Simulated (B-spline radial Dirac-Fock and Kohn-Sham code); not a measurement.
## X-ray scattering factor of Fr¹¹⁺

System: francium as Fr¹¹⁺ in the configuration [Xe] 4f14 5d8.

These are calculated numbers from a radial atomic solver; the model is Dirac-Fock densities. f₀ is the Fourier transform of the spherical electron density, S the Waller-Hartree incoherent function, and s = sin θ/λ.

| s (Å⁻¹) | f₀ | S |
| --- | --- | --- |
| 0 | 76.000 | 0.000 |
| 0.1 | 74.534 | 1.256 |
| 0.11 | 74.235 | 1.505 |
| 0.14 | 73.187 | 2.357 |
| 0.16 | 72.374 | 3.000 |
| 0.2 | 70.506 | 4.416 |
| 0.23 | 68.928 | 5.555 |
| 0.28 | 66.050 | 7.518 |
| 0.34 | 62.354 | 9.879 |
| 0.4 | 58.594 | 12.182 |
| 0.48 | 53.760 | 15.148 |
| 0.58 | 48.322 | 18.715 |
| 0.69 | 43.263 | 22.436 |
| 0.83 | 38.034 | 26.713 |
| 0.99 | 33.189 | 30.842 |
| 1.18 | 28.396 | 34.867 |
| 1.41 | 23.652 | 38.983 |
| 1.69 | 19.395 | 43.372 |
| 2.02 | 16.214 | 47.913 |
| 2.42 | 13.908 | 52.556 |
| 2.9 | 11.863 | 56.832 |
| 3.47 | 9.632 | 60.430 |
| 4.15 | 7.443 | 63.459 |

f₀ starts at the number of electrons, 76, and has fallen to half at s ≈ 0.83 Å⁻¹. The sum of ⟨r²⟩ over the electrons is 20.33 bohr².
